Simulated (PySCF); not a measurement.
C3H8N2Si.
Atom-mapped SMILES: `[CH2:1]=[CH:2]/[CH:3]=[N:4]/[SiH2:5][NH2:6]` (hydrogens: H7, H8 on C1; H9 on C2; H10 on C3; H11, H12 on Si5; H13, H14 on N6)

Geometry (PBE0-D3(BJ)/def2-SVP, Å), atoms numbered from 1 in this order:
```xyz
14
C3H8N2Si angstrom
C     -2.629    0.853   -0.194
C     -2.253   -0.089    0.678
C     -0.863   -0.574    0.775
N      0.084   -0.129    0.058
Si     1.751   -0.639    0.106
N      2.735    0.743    0.397
H     -3.661    1.204   -0.254
H     -1.885    1.289   -0.869
H     -2.980   -0.541    1.361
H     -0.709   -1.370    1.538
H      2.054   -1.604    1.217
H      1.982   -1.323   -1.207
H      2.771    1.515   -0.258
H      3.595    0.654    0.923
```

Jobs on this species (14 atoms, 54 electrons) with PySCF (density fitting). Hardware of each: Arm Neoverse V1, one thread, on a shared host. Other jobs ran on the host; a repeat could differ by tens of per cent or more. Peak memory is the resident size of the whole Python process, interpreter and libraries included.

```tsv
level and settings	work	basis functions	SCF cycles	wall time	peak memory
delta-SCF UKS SCAN, def2-TZVP on the ionised atom, pcseg-1 elsewhere, spin-free X2C	ΔSCF core ionisation, 7 holes	147	?	?	?
PBE0-D3(BJ)/def2-SVP, grid level 1	geometry optimisation from a GFN2-xTB start shaken at random	128	?	?	?
delta-SCF UKS SCAN, pcX-2 on the ionised atom, pcseg-1 elsewhere, non-relativistic	ΔSCF core ionisation, 7 holes	170	139	58 s	0.64 GiB
delta-SCF UKS PBE, pcX-2 on the ionised atom, pcseg-1 elsewhere, spin-free X2C	ΔSCF core ionisation, 7 holes	170	134	36 s	0.70 GiB
delta-SCF UKS SCAN, pcX-2 on the ionised atom, pcseg-1 elsewhere, spin-free X2C	ΔSCF core ionisation, 7 holes	170	140	61 s	0.67 GiB
delta-SCF UKS SCAN, pcX-1 on the ionised atom, pcseg-1 elsewhere, spin-free X2C	ΔSCF core ionisation, 7 holes	150	138	49 s	0.55 GiB
delta-SCF UKS B3LYP, pcX-2 on the ionised atom, pcseg-1 elsewhere, spin-free X2C	ΔSCF core ionisation, 7 holes	170	112	69 s	0.70 GiB
delta-SCF UKS PBE0, pcX-2 on the ionised atom, pcseg-1 elsewhere, spin-free X2C	ΔSCF core ionisation, 7 holes	170	115	70 s	0.65 GiB
```

Fill in the missing figures.

- delta-SCF UKS SCAN, def2-TZVP on the ionised atom, pcseg-1 elsewhere, spin-free X2C; ΔSCF core ionisation, 7 holes: 55 s, 0.55 GiB, 137 SCF cycles
- PBE0-D3(BJ)/def2-SVP, grid level 1; geometry optimisation from a GFN2-xTB start shaken at random: 1.8 min, 0.52 GiB, 112 SCF cycles

What do all jobs in the table cost together?

About 8.4 min; the longest takes about 21 % of that, and about 3 times as long as the shortest.
